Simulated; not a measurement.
**One elementary step**

Start structure (TiH2OF4, closed shell), relaxed at PBE0-D4/def2-TZVP:

```xyz
8
angstrom
Ti -0.3887 -0.4516 -0.6206
F 0.8153 -1.5488 0.0636
F -0.8432 -1.3693 -2.0358
F -1.9116 -0.3681 0.2309
F 0.1390 1.0435 -1.3998
H 1.0759 0.3062 1.6643
O 0.3844 0.7630 1.1753
H 0.7290 1.6250 0.9221
```

The step: TiF₄ ([F][Ti]([F])([F])[F]) + H₂O → TiHOF₃ ([OH][Ti]([F])([F])[F]) + HF (still joined by a long Ti–F bond); bonds formed: F2–H6; dative contacts that become bonds: Ti1–O7; bonds broken: H6–O7; bonds weakened to dative contacts: Ti1–F2. Program: an electronic-structure code. Basis: def2-TZVPP and def2-QZVPP. Cores are frozen in the correlated methods. Extrapolation: Hartree–Fock as exp(−7.88 √X), correlation as X^−2.97. Energies below are by CCSD(T) at an estimated basis limit (MP2 extrapolated from triple and quadruple zeta, plus CCSD(T) − MP2 in triple zeta).

Problem. What are the electronic barrier and the energy of the step, from the start structure to the end structure? (Judge from chemistry; the value comes from the calculation.)

Solution. Computed: Barrier 0.947 eV; step energy 0.700 eV (uphill); reverse barrier, their difference, 0.247 eV. Barrier and step energy count from the start structure, the reverse barrier from the end structure.

The saddle point: One imaginary mode of 621i cm⁻¹.
```
  pair  start (Å)  saddle (Å)  end (Å)
Ti1–O7       2.30        1.95     1.82
 F2–H6       2.46        1.11     0.94
Ti1–F2       1.77        2.09     2.47
 H6–O7       0.96        1.23     1.85
```

Zero-point energy (harmonic, PBE0-D4): ZPE is 0.941 eV at the start and 0.837 eV at the saddle, so the barrier goes from 0.947 to 0.842 eV.

First-order rate constant out of the start structure at 298 K by transition-state theory, with harmonic vibrational free energies alone and no tunnelling: ΔA‡ = 0.870 eV, so k = (kB T/h) exp(−ΔA‡/kB T) ≈ 10^-2 s⁻¹ (an order of magnitude at best: rotation, the number of equivalent paths and anharmonicity are left out).

T1 diagnostic: at most 0.023.

The step is the kind of ligand exchange by which a precursor binds to a hydroxyl group, or is hydrolysed, in atomic layer deposition of oxides.

Labels in which every atom is bracketed show which atoms are joined, not bond orders.

For scale, one of the runs: CCSD(T)/def2-TZVPP, 247 basis functions, launched by `dft run in.yaml --threads 8 --pin off --events-out ev --progress --plain --max-ram 19148MiB`. Hardware: 8 CPU threads of an Arm Neoverse V2, shared host. Wall time 3.9 min; peak host memory 6.3 GiB.
